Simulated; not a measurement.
Isolated molecules relaxed with PBE0-D4/def2-TZVP; ΔE leaves out vibrations. CCSD(T)/CBS is the MP2 limit (def2-TZVPP, def2-QZVPP) plus CCSD(T) − MP2 in def2-TZVPP, frozen cores. This one scheme is used for every species. DFT in def2-TZVPP. B3LYP here is the variant with VWN-RPA as its local correlation; programs differ in this. For Ge outer-core shells are correlated without core-valence functions, which leaves a few kJ/mol of doubt a bond. Scalar relativity is left out up to krypton. Each species was taken in one conformer, which may not be the lowest.

Consider the formal exchange of groups at a B–O bond: `O[B](F)[GeH3]` + `[CH3][AlH2]` → `[CH3][AlH][B](F)[GeH3]` + H₂O.

`O[B](F)[GeH3]`:

```xyz
8

O     1.143   -1.576   -0.477
B     0.679   -0.339   -0.745
F     1.133    0.225   -1.856
Ge   -0.670    0.708    0.447
H     0.795   -1.955    0.333
H    -1.960    1.027   -0.325
H    -1.053   -0.125    1.687
H    -0.066    2.034    0.936
```

`[CH3][AlH2]`:

```xyz
7

C     0.642    0.093    0.616
Al   -0.757   -0.078   -0.731
H     0.342    0.725    1.456
H     0.873   -0.895    1.033
H     1.576    0.484    0.203
H    -2.290    0.038   -0.327
H    -0.386   -0.368   -2.250
```

`[CH3][AlH][B](F)[GeH3]`:

Cartesian coordinates in Å:
```
C 0.265 0.257 2.107
Al -1.156 0.808 0.886
B -0.937 0.263 -1.224
F -1.875 0.580 -2.107
Ge 0.746 -0.772 -1.928
H 0.115 0.588 3.136
H 0.359 -0.835 2.116
H 1.236 0.637 1.768
H -2.424 1.621 1.415
H 0.889 -2.090 -1.137
H 2.011 0.052 -1.601
H 0.770 -1.109 -3.431
```

H₂O:

Cartesian coordinates in Å:
```
O 0.114 0.342 -0.147
H -0.507 0.192 0.569
H 0.393 -0.534 -0.422
```

(1) Is it downhill or uphill in electronic energy at CCSD(T)/CBS, and by how much? (Estimate.)

(2) What do these levels give: PBE0-D4, B3LYP-D4, ωB97M-V, CCSD(T)/def2-TZVPP, HF/def2-QZVPP, MP2/CBS(def2)? (An estimate is asked.)

Largest T1 diagnostic among the species: 0.013.

Answers

(1) Computed: Uphill: ΔE = +187.3 kJ/mol.

(2) Computed: PBE0-D4 187.5, B3LYP-D4 194.5, ωB97M-V 199.4, CCSD(T)/def2-TZVPP 192.3, HF/def2-QZVPP 212.5, MP2/CBS(def2) 194.7 kJ/mol.

The D4 term adds −5.0 kJ/mol with B3LYP and −3.2 kJ/mol with PBE0; it sums over pairs of atoms, weighted by their polarisabilities, and B3LYP, whose exchange is more repulsive, gets the larger term. In def2-TZVPP, CCSD(T) changes the Hartree–Fock value by −20.1 kJ/mol (the triples alone add −1.9 kJ/mol) and MP2 changes it by −12.7 kJ/mol. From PBE to PBE0 (25 % exact exchange), in def2-TZVPP and without D4, ΔE moves by +5.2 kJ/mol.

Wall-clock times of runs on species here (3 to 12 atoms): PBE0-D4/def2-TZVPP single point (4 runs), 0.2 to 4 s each on 2 to 4 threads; B97M-V/def2-TZVPP single point (3 runs), 0.55 to 13 s each on 2 threads; wB97M-V/def2-TZVPP single point (4 runs), 0.55 to 16 s each on 2 to 4 threads; MP2/def2-QZVPP single point (2 runs), 28 to 37 s each on 2 to 4 threads; PBE0-D4/def2-TZVP vibrational analysis (3 runs), 0.8 s to 2.4 min each on 2 threads; CCSD(T)/def2-QZVPP single point (2 runs), 1.4 s to 6.2 min each on 2 threads. They ran on AMD EPYC 7B13 or Arm Neoverse V1 (where recorded). Some hosts were shared, and the program was a development build.
